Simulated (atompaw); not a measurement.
# Pseudopotential generation for cadmium (Cd): PAW (atompaw), PBE, scalar-relativistic.

```json
{"Element": "Cd (Z = 48)", "Generator": "atompaw 4.2.0.5", "Type": "PAW", "Functional": "PBE", "Relativity": "scalar-relativistic", "Frozen core": "[Kr]", "Valence charge": "12", "Reference configuration": "4d10 5s0 5p0 (charge +2)", "Partial waves": "5s (bound, empty): rc 2.50 bohr; 5s channel at 3.1 Ry: rc 2.50 bohr; 5p (bound, empty): rc 2.50 bohr; 5p channel at 1 Ry: rc 2.50 bohr; 4d (bound): rc 2.50 bohr; 4d channel at -1.45 Ry: rc 2.50 bohr", "Local potential": "bessel scheme, radius 1.70 bohr", "Core correction": "smooth core density matched at 1.85 bohr", "Augmentation charge": "sinc compensation charge, radius 2.05 bohr; PAW radius 2.50 bohr; waves and projectors: custom polynom2 7 10 vanderbiltortho"}
```

All-electron outer shells of the reference configuration (PBE, scalar-relativistic, ld1.x):

```csv
shell,level (eV),outermost node (bohr),outermost maximum (bohr)
4p,-85.90,0.43,0.84
4d,-30.44,0.42,0.98
5s,-21.31,1.06,2.15
5p,-14.59,1.18,2.60
```

What the tests gave:

```
Cutoffs needed                                           : 35 Ry and 80 Ry (the cutoffs (Ry, on a coarse ladder) from which the occupation-weighted sum of valence levels, in a spherical-Bessel basis at the reference potential, stays within 10 and 1 mRy of its value at 400 Ry)
Ghost test                                               : no extra level below or beside the all-electron valence levels (s, p, d, f tested) (spherical-Bessel basis up to 400 Ry, 20 bohr box)
Lowest eigenvalue of the overlap operator                : 0.77 (s channel)
Overlap eigenvalues printed by atompaw (projector basis) : 0.132, 1.08, 5.92, 6.92, 134, 5.28e+03
Share of each valence orbital outside the PAW sphere     : 5s 44 %, 5p 66 %, 4d 3 %
```

Generation and tests took about 2.3 s on one core of a shared server CPU.
